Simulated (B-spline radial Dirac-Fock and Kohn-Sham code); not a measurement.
# Compton profile of Mt⁷⁷⁺

System: meitnerium as Mt⁷⁷⁺, [Ar] 3d10 4s2 4p2 (predicted ground configuration).

Method: the impulse approximation on configuration-average Dirac-Fock orbitals. Computed with a B-spline atomic structure program. pz is in atomic units of momentum; subshell profiles are per electron, for a selection of subshells; open shells are spread over both j values by their weights.

| pz | J total | J 1s1/2 | J 3d3/2 | J 4s1/2 | J 4p3/2 |
| --- | --- | --- | --- | --- | --- |
| 0 | 0.8157 | 0.00550 | 0.0189 | 0.0735 | 0.0515 |
| 0.6 | 0.8137 | 0.00550 | 0.0189 | 0.0726 | 0.0514 |
| 0.8 | 0.8121 | 0.00550 | 0.0189 | 0.0720 | 0.0514 |
| 1 | 0.8101 | 0.00550 | 0.0189 | 0.0711 | 0.0514 |
| 1.2 | 0.8077 | 0.00550 | 0.0189 | 0.0701 | 0.0514 |
| 1.4 | 0.8049 | 0.00550 | 0.0189 | 0.0690 | 0.0514 |
| 1.6 | 0.8016 | 0.00549 | 0.0189 | 0.0677 | 0.0513 |
| 1.8 | 0.7980 | 0.00549 | 0.0189 | 0.0662 | 0.0512 |
| 2 | 0.7939 | 0.00549 | 0.0189 | 0.0646 | 0.0511 |
| 2.5 | 0.7822 | 0.00549 | 0.0189 | 0.0601 | 0.0507 |
| 3 | 0.7685 | 0.00549 | 0.0189 | 0.0551 | 0.0500 |
| 4 | 0.7361 | 0.00548 | 0.0189 | 0.0443 | 0.0475 |
| 5 | 0.6994 | 0.00547 | 0.0189 | 0.0337 | 0.0434 |
| 7 | 0.6234 | 0.00545 | 0.0188 | 0.0181 | 0.0311 |
| 10 | 0.5264 | 0.00541 | 0.0185 | 0.0104 | 0.0135 |
| 15 | 0.4023 | 0.00530 | 0.0167 | 0.00891 | 0.00587 |
| 20 | 0.2888 | 0.00515 | 0.0131 | 0.00375 | 0.00494 |
| 30 | 0.1421 | 0.00477 | 0.00577 | 0.00114 | 0.000874 |
| 40 | 0.07670 | 0.00430 | 0.00205 | 0.000825 | 0.000465 |
| 60 | 0.02777 | 0.00330 | 0.000258 | 0.000108 | 0.000272 |
| 100 | 0.007451 | 0.00173 | 9.21e-06 | 3.30e-05 | 3.15e-05 |

J(0) = 0.8157. The 4s1/2 subshell gives the largest part, 18 %.

Mean momentum ⟨p⟩ by subshell (a.u.): 1s1/2 163, 2s1/2 57.6, 2p1/2 73.5, 2p3/2 50.8, 3s1/2 27.8, 3p1/2 32.9, 3p3/2 26.3, 3d3/2 31.3, 3d5/2 29.7, 4s1/2 17.0, 4p1/2 19.1, 4p3/2 16.6.
